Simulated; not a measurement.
Reactions of C2H5ClO2Si, SMILES `O=CC[SiH](O)Cl`.

Gas-phase electronic energies from the program, PBE0-D4/def2-TZVP geometries. CBS: MP2 limit from def2 TZ/QZ plus the TZ coupled-cluster correction, frozen cores. This one scheme is used for every species. Elements past krypton have def2 core potentials. For Ge, Sb, Se outer-core shells are correlated without core-valence functions, which leaves a few kJ/mol of doubt a bond. Scalar relativity is left out up to krypton. One conformer a species, not always the lowest.

(1) Order these by ΔE at CCSD(T)/CBS, lowest first. (Estimate.)
A. `O=CC[SiH](O)Cl` + `O[SiH](O)O` → `O[SiH](Cl)[Si](O)(O)O` + acetaldehyde
B. `O=CC[SiH](O)Cl` + `O[SiH](O)O` → `O[SiH](O)O[SiH](O)Cl` + acetaldehyde
C. `O=CC[SiH](O)Cl` + H₂Se → `O=C[SeH]` + `C[SiH](O)Cl`
D. `O=CC[SiH](O)Cl` + H₂S → `O[SiH](S)Cl` + acetaldehyde
E. `O=CC[SiH](O)Cl` + CH₃OH → `CO[SiH](O)Cl` + acetaldehyde
F. `O=CC[SiH](O)Cl` + `[NH2][GeH2][OH]` → `[OH][GeH2][NH][SiH](O)Cl` + acetaldehyde
G. `O=CC[SiH](O)Cl` + `[NH2][SbH2]` → `O=C[NH][SbH2]` + `C[SiH](O)Cl`

Largest T1 diagnostic: 0.017, for `O=C[NH][SbH2]`.

Answers

(1) B (-128.8 kJ/mol), E (-110.5 kJ/mol), F (-91.1 kJ/mol), G (-72.7 kJ/mol), D (-55.7 kJ/mol), C (-7.7 kJ/mol), A (+24.2 kJ/mol).

Wall-clock times of runs on species here: PBE0-D4/def2-TZVP vibrational analysis (11 runs), 2.9 s to 2.5 min each. They ran on 2 to 4 threads of various AMD EPYC, Arm Neoverse and Intel Xeon processors (where recorded). Some shared hosts; development build.
